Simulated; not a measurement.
Program: an electronic-structure code.

input.yaml

```yaml
crystal:
  periodic: [false, false, false]
  atoms:
    - { symbol: Zr, position_ang: [-0.044529, 0.095891, 0.28079] }
    - { symbol: Cl, position_ang: [-0.303005, -0.060297, 2.709156] }
    - { symbol: O, position_ang: [1.846555, -0.146863, -0.336905] }
    - { symbol: H, position_ang: [2.256444, -0.846897, -0.870559] }
    - { symbol: "N", position_ang: [-1.066526, 1.608371, -0.623793] }
    - { symbol: H, position_ang: [-1.931412, 1.530566, -1.169515] }
    - { symbol: H, position_ang: [-0.747922, 2.583778, -0.637852] }
    - { symbol: O, position_ang: [-0.992329, -1.448245, -0.362156] }
    - { symbol: H, position_ang: [-1.469874, -2.26914, -0.54126] }
    - { symbol: O, position_ang: [1.322052, 1.930087, 1.066887] }
    - { symbol: H, position_ang: [2.129553, 1.480416, 0.718969] }
    - { symbol: H, position_ang: [1.326391, 1.767832, 2.034335] }
basis:
  gaussian: { orbitals: def2-SVP }
hamiltonian:
  xc: pbe
  dispersion: d4
neb:
  order_check: false
  images: 8
  f_tol: 0.05
  max_iterations: 8
  climbing: false
  final_atoms:
    - { symbol: Zr, position_ang: [-0.044529, 0.095891, 0.28079] }
    - { symbol: Cl, position_ang: [-0.303005, -0.060297, 2.709156] }
    - { symbol: O, position_ang: [1.846555, -0.146863, -0.336905] }
    - { symbol: H, position_ang: [2.256444, -0.846897, -0.870559] }
    - { symbol: "N", position_ang: [-1.066526, 1.608371, -0.623793] }
    - { symbol: H, position_ang: [-1.931412, 1.530566, -1.169515] }
    - { symbol: H, position_ang: [-0.747922, 2.583778, -0.637852] }
    - { symbol: O, position_ang: [-0.992329, -1.448245, -0.362156] }
    - { symbol: H, position_ang: [-1.469874, -2.26914, -0.54126] }
    - { symbol: O, position_ang: [1.322052, 1.930087, 1.066887] }
    - { symbol: H, position_ang: [2.129553, 1.480416, 0.718969] }
    - { symbol: H, position_ang: [1.326391, 1.767832, 2.034335] }
  initial_path: idpp
```

Launched with:

```bash
$ dft run input.yaml --threads 4 --pin off --max-ram 5120MiB --backend cpu --events-out ev --progress --plain --runs-dir out
```

**Question.** What happens when this is run?

**Answer.** The input was rejected before any iteration.

```
Error: invalid value for `neb.final_atoms`: is identical to crystal.atoms — the two endpoints must differ for a path to exist
```

Time and hardware: the PBE-D4/def2-SVP path search behind this (12 atoms in its input) lasted 0.02 s of wall time on 4 threads of Arm Neoverse V2. The host was shared, and the program was a development build.
